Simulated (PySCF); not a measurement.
Choosing a molecule for a target property.

Each SMILES stands for a single optimised conformer of the isolated species, non-relativistic unless stated; the electronic structure was computed with PySCF and density fitting.

The conformers computed, where there is a choice (atom-mapped SMILES and torsion angles):
- `[O:1]=[CH:2][O:3][c:4]1[cH:5][cH:6][cH:7][c:8]([F:9])[cH:10]1`: O1–C2–O3–C4 1°, C2–O3–C4–C5 20°
- `[CH2:1]=[CH:2][CH2:3][CH2:4][C:5](=[O:6])[OH:7]`: C1–C2–C3–C4 116°, C2–C3–C4–C5 -64°, C3–C4–C5–O6 -77°, H–O7–C5–C4 -177°
- `[CH3:1][N:2]([CH3:3])[C:4](=[O:5])[CH2:6][O:7][CH:8]=[O:9]`: C1–N2–C4–O5 -4°, N2–C4–C6–O7 -173°, C4–C6–O7–C8 71°, C6–O7–C8–O9 8°

(1) Wanted: static isotropic polarisability below 83 au (PBE0/def2-SVPD) and electronic spatial extent ⟨r²⟩ about the centre of nuclear charge below 1200 bohr² (PBE0/def2-SVPD), at GFN2-xTB geometries. Which candidate meets both?
A. `C=CCCC(=O)O`
B. `CN(C)C(=O)COC=O`
C. `C=C1C=C(C)/C1=C\C`
D. `O=COC1=CC=CC(F)=C1`

(2) Wanted: HOMO energy below -7.6 eV (PBE0/def2-SVPD) and lowest triplet excitation (Tamm–Dancoff) above 3.6 eV (TDA PBE0/def2-SVPD), at GFN2-xTB geometries. Which candidate meets both?
A. `O=COC1=CC=CC(F)=C1`
B. `C=CCCC(=O)O`
C. `CN(C)C(=O)COC=O`
D. `C=C1C=C(C)/C1=C\C`

Results:

(1) A. Computed values:
```csv
species,static isotropic polarisability,electronic spatial extent ⟨r²⟩ about the centre of nuclear charge
C=CCCC(=O)O,67.1 au,795 bohr²
CN(C)C(=O)COC=O,78.6 au,1308 bohr²
O=COC1=CC=CC(F)=C1,86.7 au,1543 bohr²
C=C1C=C(C)/C1=C\C,100.8 au,1078 bohr²
```

(2) B. Computed values:
```csv
species,HOMO energy,lowest triplet excitation (Tamm–Dancoff)
C=CCCC(=O)O,-7.68 eV,4.47 eV
O=COC1=CC=CC(F)=C1,-7.48 eV,4.05 eV
CN(C)C(=O)COC=O,-7.28 eV,5.12 eV
C=C1C=C(C)/C1=C\C,-6.32 eV,3.09 eV
```

Run times: 4 timed runs behind this (TDDFT PBE0/def2-SVPD; inputs of 15 to 18 atoms) took 19 to 79 s of wall time each, on one thread of various Intel Xeon processors. The hosts were shared, so the times are rough.
